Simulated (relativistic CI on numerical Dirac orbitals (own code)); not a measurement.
## Cm LIX: computed level list

Method of calculation: Dirac-Coulomb-Breit CI, separate exchange-only KLI orbitals for each configuration, model QED, unscaled Slater integrals (own radial code, finite nucleus).

CI space (outside the closed core [Ar] 3d10): 4s2 4p6 4d2, 4s2 4p6 4d 4f, 4s2 4p5 4d3, 4s2 4p5 4d2 4f, 4s 4p6 4d3, 4s 4p6 4d2 4f, 4s2 4p6 4f 5s, 4s2 4p6 4d 5s, 4s2 4p6 4d 5p, 4s2 4p6 4f2, 4s2 4p5 4f3, 4s 4p6 4f3, 4s2 4p6 4f 5p, 4s2 4p5 4f2 5p, 4s 4p6 4f2 5p. Double excitations out of closed p, d and f shells are left out; levels of such configurations are missing from the list, as are those of other unlisted configurations, and high levels can miss mixing partners.

The lowest level is 4s2 4p6 4d2 3F_2, with 71 % of that term; Hund's rules for 4s2 4p6 4d2 give 3F with J = 2, in agreement.

```tsv
No.	Configuration	Term	J	E (Ry)	%	Next component (%)	jj configuration (%)
1	4s2 4p6 4d2	3F	2	0.0000	71	25 1D	4d3/2^2 (99)
2	4s2 4p6 4d2	3P	0	0.9956	66	33 1S	4d3/2^2 (99)
3	4s2 4p6 4d2	3F	3	5.3165	100		4d3/2 4d5/2 (100)
4	4s2 4p6 4d2	3P	2	5.7430	50	27 1D	4d3/2 4d5/2 (99)
5	4s2 4p6 4d2	3P	1	5.9113	99		4d3/2 4d5/2 (99)
6	4s2 4p6 4d2	1G	4	5.9220	74	25 3F	4d3/2 4d5/2 (99)
7	4s2 4p6 4d2	3F	4	10.9781	74	25 1G	4d5/2^2 (99)
8	4s2 4p6 4d2	1D	2	11.3312	47	46 3P	4d5/2^2 (99)
9	4s2 4p6 4d2	1S	0	12.3787	66	33 3P	4d5/2^2 (99)
10	4s2 4p5 4d3	3D°	2	17.9310	28	18 5F°	4p3/2^3 4d3/2^3 (98)
11	4s2 4p5 4d3	5D°	1	18.2249	25	23 3P°	4p3/2^3 4d3/2^3 (96)
12	4s2 4p5 4d3	3P°	0	18.3276	48	44 5D°	4p3/2^3 4d3/2^3 (99)
13	4s2 4p5 4d3	3F°	3	18.4601	25	18 3G°	4p3/2^3 4d3/2^3 (99)
14	4s2 4p5 4d3	5F°	3	22.7604	37	22 5D°	4p3/2^3 4d3/2^2 4d5/2 (98)
15	4s2 4p5 4d3	5S°	2	23.0436	26	23 3P°	4p3/2^3 4d3/2^2 4d5/2 (98)
16	4s2 4p5 4d3	5G°	4	23.0696	31	22 3F°	4p3/2^3 4d3/2^2 4d5/2 (99)
17	4s2 4p5 4d3	5D°	2	23.3157	38	34 3F°	4p3/2^3 4d3/2^2 4d5/2 (97)
18	4s2 4p5 4d3	5D°	1	23.3616	40	34 3D°	4p3/2^3 4d3/2^2 4d5/2 (99)
19	4s2 4p5 4d3	3G°	5	23.4699	33	32 3H°	4p3/2^3 4d3/2^2 4d5/2 (98)
20	4s2 4p5 4d3	5D°	0	23.4870	40	38 3P°	4p3/2^3 4d3/2^2 4d5/2 (97)
21	4s2 4p5 4d3	3G°	3	23.5109	44	22 3F°	4p3/2^3 4d3/2^2 4d5/2 (98)
22	4s2 4p5 4d3	3F°	4	23.5157	29	21 3H°	4p3/2^3 4d3/2^2 4d5/2 (98)
23	4s2 4p5 4d3	3H°	6	23.5298	42	26 3I°	4p3/2^3 4d3/2^2 4d5/2 (99)
24	4s2 4p5 4d3	3G°	4	23.8821	34	23 3F°	4p3/2^3 4d3/2^2 4d5/2 (99)
25	4s2 4p5 4d3	3D°	2	23.9461	33	24 5D°	4p3/2^3 4d3/2^2 4d5/2 (98)
26	4s2 4p5 4d3	3S°	1	23.9565	32	26 3P°	4p3/2^3 4d3/2^2 4d5/2 (98)
27	4s2 4p5 4d3	3G°	3	24.0347	27	22 3F°	4p3/2^3 4d3/2^2 4d5/2 (97)
28	4s2 4p5 4d3	1H°	5	24.3305	31	31 3G°	4p3/2^3 4d3/2^2 4d5/2 (99)
29	4s2 4p5 4d3	3G°	3	24.5793	44	22 4s2 4p6 4d 4f 3G°	4p3/2^3 4d3/2^2 4d5/2 (67)
30	4s2 4p5 4d3	3F°	4	24.7192	40	20 5D°	4p3/2^3 4d3/2^2 4d5/2 (98)
31	4s2 4p5 4d3	3P°	2	24.8653	25	21 3D°	4p3/2^3 4d3/2^2 4d5/2 (92)
32	4s2 4p5 4d3	3F°	2	25.0780	27	18 1D°	4p3/2^3 4d3/2^2 4d5/2 (69)
33	4s2 4p5 4d3	3D°	3	25.4150	45	16 3F°	4p3/2^3 4d3/2^2 4d5/2 (97)
34	4s2 4p5 4d3	3D°	1	25.8643	27	18 3P°	4p3/2^3 4d3/2^2 4d5/2 (77)
35	4s2 4p5 4d3	3D°	1	25.9113	41	18 1P°	4p3/2^3 4d3/2^2 4d5/2 (80)
36	4s2 4p6 4d 4f	3H°	4	26.4325	80	16 1G°	4d3/2 4f5/2 (98)
37	4s2 4p6 4d 4f	3F°	2	27.8585	38	20 4s2 4p5 4d3 3F°	4d3/2 4f5/2 (62)
38	4s2 4p6 4d 4f	3G°	4	27.9871	32	16 1G°	4d3/2 4f7/2 (66)
39	4s2 4p5 4d3	5F°	4	28.1725	32	21 5D°	4p3/2^3 4d3/2 4d5/2^2 (94)
40	4s2 4p6 4d 4f	3F°	3	28.1825	32	21 3D°	4d3/2 4f7/2 (62)
41	4s2 4p5 4d3	5S°	2	28.2325	21	18 3D°	4p3/2^3 4d3/2 4d5/2^2 (69)
42	4s2 4p5 4d3	5G°	5	28.3260	28	18 4s2 4p6 4d 4f 3H°	4p3/2^3 4d3/2 4d5/2^2 (69)
43	4s2 4p5 4d3	3G°	5	28.5874	28	20 4s2 4p6 4d 4f 3H°	4p3/2^3 4d3/2 4d5/2^2 (63)
44	4s2 4p5 4d3	3D°	2	28.6165	31	24 3F°	4p3/2^3 4d3/2 4d5/2^2 (85)
45	4s2 4p5 4d3	5G°	6	28.6678	49	24 3I°	4p3/2^3 4d3/2 4d5/2^2 (99)
46	4s2 4p5 4d3	3P°	1	28.9436	62	19 5D°	4p3/2^3 4d3/2 4d5/2^2 (98)
47	4s2 4p5 4d3	3F°	4	28.9905	31	25 3G°	4p3/2^3 4d3/2 4d5/2^2 (98)
48	4s2 4p5 4d3	3I°	7	28.9997	100		4p3/2^3 4d3/2 4d5/2^2 (100)
49	4s2 4p5 4d3	3D°	3	29.0134	33	22 1F°	4p3/2^3 4d3/2 4d5/2^2 (94)
50	4s2 4p5 4d3	3G°	5	29.0550	36	26 3H°	4p3/2^3 4d3/2 4d5/2^2 (96)
51	4s2 4p6 4d 4f	3G°	3	29.2892	48	17 4s2 4p5 4d3 3G°	4d3/2 4f5/2 (64)
52	4s2 4p5 4d3	3D°	3	29.3496	28	27 5D°	4p3/2^3 4d3/2 4d5/2^2 (94)
53	4s2 4p6 4d 4f	3P°	2	29.4916	20	18 4s2 4p5 4d3 3P°	4p3/2^3 4d3/2 4d5/2^2 (67)
54	4s2 4p5 4d3	1G°	4	29.5055	34	25 3F°	4p3/2^3 4d3/2 4d5/2^2 (98)
55	4s2 4p5 4d3	3D°	1	29.5502	43	13 1P°	4p3/2^3 4d3/2 4d5/2^2 (69)
56	4s2 4p5 4d3	3H°	6	29.5978	69	25 1I°	4p3/2^3 4d3/2 4d5/2^2 (100)
57	4s2 4p5 4d3	3F°	3	29.6230	30	27 5P°	4p3/2^3 4d3/2 4d5/2^2 (85)
58	4s2 4p5 4d3	3P°	0	29.7043	77	19 5D°	4p3/2^3 4d3/2 4d5/2^2 (97)
59	4s2 4p5 4d3	3D°	1	29.7423	25	21 4s2 4p6 4d 4f 3D°	4d3/2 4f5/2 (41)
60	4s2 4p5 4d3	3G°	5	29.8371	49	22 4s2 4p6 4d 4f 3H°	4p3/2^3 4d3/2 4d5/2^2 (76)
61	4s2 4p5 4d3	1D°	2	29.9008	42	38 3F°	4p3/2^3 4d3/2 4d5/2^2 (97)
62	4s2 4p5 4d3	3G°	4	29.9067	26	26 3F°	4p3/2^3 4d3/2 4d5/2^2 (66)
63	4s2 4p5 4d3	3G°	4	30.2481	37	31 3F°	4p3/2^3 4d3/2 4d5/2^2 (80)
64	4s2 4p6 4d 4f	3F°	3	30.4923	24	18 4s2 4p5 4d3 3D°	4p3/2^3 4d3/2 4d5/2^2 (67)
65	4s2 4p5 4d3	3D°	2	30.5848	29	17 4s2 4p6 4d 4f 3D°	4p3/2^3 4d3/2 4d5/2^2 (65)
66	4s2 4p5 4d3	1H°	5	30.6772	34	29 3G°	4p3/2^3 4d3/2 4d5/2^2 (73)
67	4s2 4p5 4d3	3P°	1	30.7253	39	34 3D°	4p3/2^3 4d3/2 4d5/2^2 (96)
68	4s2 4p5 4d3	3F°	3	30.8656	32	20 3G°	4p3/2^3 4d3/2 4d5/2^2 (82)
69	4s2 4p5 4d3	3D°	1	30.9554	31	26 3P°	4p3/2^3 4d3/2 4d5/2^2 (64)
70	4s2 4p5 4d3	3P°	0	31.0250	58	30 4s2 4p6 4d 4f 3P°	4p3/2^3 4d3/2 4d5/2^2 (68)
```

Energies count from the lowest computed level; ° marks odd parity. Filled j subshells are mostly left out of the jj labels.

The mean weight of the leading LS term, summed over parents, in these 70 levels is 42 %, and that of the leading jj configuration (from the same eigenvectors) 88 %, so jj coupling describes them better and the LS labels are nominal.

At this charge energies of transitions that change n are usually good to better than 1 %, and those within a shell (Δn = 0) to a few per cent.

LS names give the leading component of a level, which can be under half, so a name can repeat, a term be missing and a line seem to break the LS rules.

The run behind this took 2.1 s of wall time on one thread of Arm Neoverse N1. The host was shared with other jobs, which can slow a run.
